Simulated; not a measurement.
The numbers below are computed, except where a source is named.
All-electron atom: Sg II in [Rn] 5f14 6d4 7s1 (not the ground configuration). Code: a radial shooting solver on a logarithmic mesh with Libxc functionals. Model: Dirac Kohn-Sham, BLYP, spin-unpolarised, spherical densities, point nucleus; open shells are shared between the two j in proportion to 2j + 1.

Unscreened Slater integrals over Kohn-Sham orbitals (eV). Large and small components are both included.

| integral | value |
|---|---|
| F0(6d5/2,6d5/2) | 10.757 |
| F2(6d5/2,6d5/2) | 5.5683 |
| F4(6d5/2,6d5/2) | 3.6549 |
| F0(6d5/2,6d3/2) | 11.154 |
| F2(6d5/2,6d3/2) | 5.7643 |
| G2(6d5/2,6d3/2) | 5.7397 |
| G4(6d5/2,6d3/2) | 3.7749 |
| F0(6d5/2,7s1/2) | 9.4128 |
| G2(6d5/2,7s1/2) | 3.8614 |
| F0(6d5/2,5f7/2) | 13.767 |
| F2(6d5/2,5f7/2) | 3.7408 |
| F4(6d5/2,5f7/2) | 1.8145 |
| G1(6d5/2,5f7/2) | 1.4915 |
| G3(6d5/2,5f7/2) | 1.2258 |
| G5(6d5/2,5f7/2) | 0.95450 |
| F0(6d3/2,6d3/2) | 11.601 |
| F2(6d3/2,6d3/2) | 6.0315 |
| F0(6d3/2,7s1/2) | 9.6422 |
| G2(6d3/2,7s1/2) | 3.5607 |
| F0(6d3/2,5f7/2) | 14.707 |
| F2(6d3/2,5f7/2) | 4.3200 |
| G3(6d3/2,5f7/2) | 1.5373 |
| G5(6d3/2,5f7/2) | 1.1874 |
| F0(7s1/2,7s1/2) | 8.6438 |
| F0(7s1/2,5f7/2) | 11.013 |
| G3(7s1/2,5f7/2) | 0.50272 |
| F0(5f7/2,5f7/2) | 28.112 |
| F2(5f7/2,5f7/2) | 14.112 |
| F4(5f7/2,5f7/2) | 9.3045 |
| F6(5f7/2,5f7/2) | 6.8711 |

Timing: the run behind this took 0.31 s (wall time) on one thread of Arm Neoverse N1. The host was shared with other jobs.
